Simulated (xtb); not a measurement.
CH₃S (SMILES [CH2]S), doublet, geometry from GFN2-xTB; GFN2-xTB with ALPB(water) in xtb.

A correct input:

The xtb input:
```
$ xtb mol.xyz --gfn 2 --chrg 0 --uhf 1 --alpb water --json

# file mol.xyz
5

C      0.08133729     1.12203680    -0.12550724
S     -0.07291609    -0.56203814     0.13309778
H      0.80181200    -0.95782336    -0.79481219
H     -0.53276719     1.73924269     0.49787221
H      0.40958879     1.47897019    -1.07958105
```

It converges to -6.82912 Eh.

Edit:
```diff
-$ xtb mol.xyz --gfn 2 --chrg 0 --uhf 1 --alpb water --json
+$ xtb mol.xyz --gfn 2 --chrg 0 --uhf 2 --alpb water --json
```

Problem. What happens when this is run?

Solution. --uhf was given the multiplicity, not the number of unpaired electrons. The program accepts it and gives the same energy as the correct input, -6.82912 Eh, so here the slip does no harm.

Edit:
```diff
-$ xtb mol.xyz --gfn 2 --chrg 0 --uhf 1 --alpb water --json
+$ xtb mol.xyz --gfn 3 --chrg 0 --uhf 1 --alpb water --json
```

Problem. What does the program do after this edit?

Solution. --gfn 3 names no method. The program accepts it and gives the same energy as the correct input, -6.82912 Eh, so here the slip does no harm.

Edit:
```diff
-H      0.80181200    -0.95782336    -0.79481219
+Hh     0.80181200   -0.95782336   -0.79481219
```

Problem. Predict the outcome of the edited job.

Solution. The element symbol of atom 3 was typed as Hh. The program stops before any SCF cycle: `-1- Error: Cannot map symbol to atomic number`.

Edit:
```diff
-H      0.80181200    -0.95782336    -0.79481219
+H     0.80181200   -0.95782336
```

Problem. What happens when this is run?

Solution. The z coordinate of atom 3 was lost. The program stops before any SCF cycle: `-1- Error: Could not parse coordinates from xyz file`.
